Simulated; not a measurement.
Program: an electronic-structure code.

Input file:

```yaml
crystal:
  periodic: [false, false, false]
  atoms:
    - { symbol: C, position_ang: [-0.522326, -2.603858, 0.175756] }
    - { symbol: C, position_ang: [-0.044156, -1.165533, 0.193593] }
    - { symbol: C, position_ang: [0.10482, -0.398451, 1.24847] }
    - { symbol: O, position_ang: [0.560715, 0.917047, 1.07301] }
    - { symbol: C, position_ang: [0.759316, 1.179008, -0.339871] }
    - { symbol: C, position_ang: [-0.109282, 2.393544, -0.757787] }
    - { symbol: S, position_ang: [0.384391, -0.323603, -1.303563] }
    - { symbol: H, position_ang: [0.225372, -3.257119, -0.269916] }
    - { symbol: H, position_ang: [-1.437574, -2.702862, -0.404917] }
    - { symbol: H, position_ang: [-0.719556, -2.949523, 1.186188] }
    - { symbol: H, position_ang: [-0.086327, -0.661738, 2.282569] }
    - { symbol: H, position_ang: [1.814475, 1.451908, -0.479071] }
    - { symbol: H, position_ang: [-1.164327, 2.174831, -0.623816] }
    - { symbol: H, position_ang: [0.066228, 2.638785, -1.801097] }
    - { symbol: H, position_ang: [0.146433, 3.256764, -0.150148] }
basis:
  gaussian: { orbitals: STO-3G }
hamiltonian:
  xc: hf
md:
  timestep: 2.0
  n_steps: 25
  ensemble: nve
  temperature: 30000.0
  initial_velocities: maxwell_boltzmann
  seed: 881831
scf:
  lower_state_search: "off"
```

Command:

```bash
$ dft run input.yaml --threads 1 --pin off --max-ram 2048MiB --backend cpu --events-out ev --progress --plain --runs-dir out
```

**Question.** What happens when this is run, and what is wrong with the input?

**Answer.** The starting temperature is far beyond what bonds survive. The program accepted the input, but its numbers aren't properties of this system. All steps were run.

```
md step     0: t =     0.00 fs  T = 30000.0 K  F+E_penalty+E_count = -17924.40809071 eV  E_kin = 50.411400 eV  conserved = -17873.99669113 eV  (20 SCF iters)
md step     1: t =     2.00 fs  T = 23200.0 K  F+E_penalty+E_count = -17910.49299342 eV  E_kin = 38.984742 eV  conserved = -17871.50825170 eV  (25 SCF iters)
md step     2: t =     4.00 fs  T = 14175.6 K  F+E_penalty+E_count = -17893.87211751 eV  E_kin = 23.820343 eV  conserved = -17870.05177501 eV  (29 SCF iters)
md step     3: t =     6.00 fs  T = 12687.9 K  F+E_penalty+E_count = -17891.82757117 eV  E_kin = 21.320548 eV  conserved = -17870.50702350 eV  (39 SCF iters)
md step     4: t =     8.00 fs  T = 16816.7 K  F+E_penalty+E_count = -17899.30862470 eV  E_kin = 28.258501 eV  conserved = -17871.05012359 eV  (27 SCF iters)
md step     5: t =    10.00 fs  T = 30920.9 K  F+E_penalty+E_count = -17889.74454987 eV  E_kin = 51.958868 eV  conserved = -17837.78568153 eV  (28 SCF iters)
md step     6: t =    12.00 fs  T = 87561.7 K  F+E_penalty+E_count = -17881.08730207 eV  E_kin = 147.137009 eV  conserved = -17733.95029289 eV  (36 SCF iters)
md step     7: t =    14.00 fs  T = 87580.9 K  F+E_penalty+E_count = -17875.55841491 eV  E_kin = 147.169232 eV  conserved = -17728.38918334 eV  (49 SCF iters)
md step     8: t =    16.00 fs  T = 86080.6 K  F+E_penalty+E_count = -17873.51743321 eV  E_kin = 144.648106 eV  conserved = -17728.86932715 eV  (42 SCF iters)
md step     9: t =    18.00 fs  T = 85772.7 K  F+E_penalty+E_count = -17873.49835672 eV  E_kin = 144.130739 eV  conserved = -17729.36761764 eV  (36 SCF iters)
md step    10: t =    20.00 fs  T = 84804.0 K  F+E_penalty+E_count = -17870.31461414 eV  E_kin = 142.502891 eV  conserved = -17727.81172326 eV  (52 SCF iters)
md step    11: t =    22.00 fs  T = 83509.9 K  F+E_penalty+E_count = -17867.54293552 eV  E_kin = 140.328367 eV  conserved = -17727.21456824 eV  (114 SCF iters)
md step    12: t =    24.00 fs  T = 80870.7 K  F+E_penalty+E_count = -17862.78535574 eV  E_kin = 135.893496 eV  conserved = -17726.89185981 eV  (77 SCF iters)
md step    13: t =    26.00 fs  T = 80098.6 K  F+E_penalty+E_count = -17861.50113848 eV  E_kin = 134.596052 eV  conserved = -17726.90508609 eV  (114 SCF iters)
md step    14: t =    28.00 fs  T = 81668.4 K  F+E_penalty+E_count = -17864.21852223 eV  E_kin = 137.233992 eV  conserved = -17726.98452996 eV  (84 SCF iters)
md step    15: t =    30.00 fs  T = 84364.1 K  F+E_penalty+E_count = -17869.13797515 eV  E_kin = 141.763790 eV  conserved = -17727.37418522 eV  (79 SCF iters)
md step    16: t =    32.00 fs  T = 83837.2 K  F+E_penalty+E_count = -17866.70183111 eV  E_kin = 140.878281 eV  conserved = -17725.82355039 eV  (59 SCF iters)
md step    17: t =    34.00 fs  T = 86065.8 K  F+E_penalty+E_count = -17865.57434257 eV  E_kin = 144.623230 eV  conserved = -17720.95111217 eV  (67 SCF iters)
md step    18: t =    36.00 fs  T = 85726.0 K  F+E_penalty+E_count = -17865.68943871 eV  E_kin = 144.052175 eV  conserved = -17721.63726343 eV  (132 SCF iters)
md step    19: t =    38.00 fs  T = 83734.3 K  F+E_penalty+E_count = -17861.48641722 eV  E_kin = 140.705432 eV  conserved = -17720.78098552 eV  (94 SCF iters)
md step    20: t =    40.00 fs  T = 85577.3 K  F+E_penalty+E_count = -17854.68720665 eV  E_kin = 143.802314 eV  conserved = -17710.88489229 eV  (118 SCF iters)
md step    21: t =    42.00 fs  T = 103661.2 K  F+E_penalty+E_count = -17849.49671852 eV  E_kin = 174.190137 eV  conserved = -17675.30658111 eV  (105 SCF iters)
md step    22: t =    44.00 fs  T = 101540.4 K  F+E_penalty+E_count = -17846.00500378 eV  E_kin = 170.626458 eV  conserved = -17675.37854577 eV  (89 SCF iters)
md step    23: t =    46.00 fs  T = 99009.9 K  F+E_penalty+E_count = -17841.98242138 eV  E_kin = 166.374237 eV  conserved = -17675.60818409 eV  (138 SCF iters)
md step    24: t =    48.00 fs  T = 99283.8 K  F+E_penalty+E_count = -17843.91774315 eV  E_kin = 166.834431 eV  conserved = -17677.08331255 eV  (115 SCF iters)
md step    25: t =    50.00 fs  T = 99479.9 K  F+E_penalty+E_count = -17844.21038963 eV  E_kin = 167.164003 eV  conserved = -17677.04638666 eV  (141 SCF iters)
Total energy: -17844.21038963 eV, -655.7626365787 hartree
Atom 0 at    -0.912113    -2.519036     1.223739 Å, force    10.380054    -2.687832    -2.785540 eV/Å
Atom 1 at     0.906172    -2.334164     1.148940 Å, force    -8.226799    -0.227364     0.662880 eV/Å
Atom 2 at    -0.115745     0.922219    -1.523247 Å, force    -0.626325    -6.940895    -1.406116 eV/Å
Atom 3 at    -2.091933     0.195304     0.040342 Å, force     0.209878     0.048901    -0.195444 eV/Å
Atom 4 at     1.026517     0.765372    -0.752205 Å, force    -5.792477     0.613405    -4.341704 eV/Å
Atom 5 at     0.358639     4.852429     1.094216 Å, force     0.122633    -0.154812    -0.052070 eV/Å
Atom 6 at     0.383564    -0.727724    -3.079713 Å, force     1.961455     4.597733     2.243639 eV/Å
Atom 7 at    -6.121667    -4.835140     7.963721 Å, force     0.007309     0.002733    -0.004851 eV/Å
Atom 8 at    -1.468457     0.622397    -1.793703 Å, force     6.531082     2.457992     2.107599 eV/Å
Atom 9 at    -0.467546    -3.572102     0.512200 Å, force    -2.170941     3.053957     2.133933 eV/Å
Atom 10 at    28.668651   -17.504549    49.109356 Å, force    -0.001404     0.000562    -0.001742 eV/Å
Atom 11 at     1.873051     8.878693     8.628437 Å, force    -0.030431    -0.011039    -0.435294 eV/Å
Atom 12 at     1.568717     8.781166     4.255473 Å, force     0.028632     0.001771     0.427319 eV/Å
Atom 13 at     2.755252     0.189148    -4.694209 Å, force    -2.276977    -0.796025     1.590600 eV/Å
Atom 14 at     1.355425     4.507382     0.641701 Å, force    -0.115688     0.040913     0.056791 eV/Å
Dipole moment:    -1.416933     1.621279    -4.447795 e Å
```

Cost: the run behind this (15 atoms in its input) needed 41 s (wall time) on one thread of Arm Neoverse V1, with a peak memory of 0.11 GiB. The host was shared, and the program was a development build.
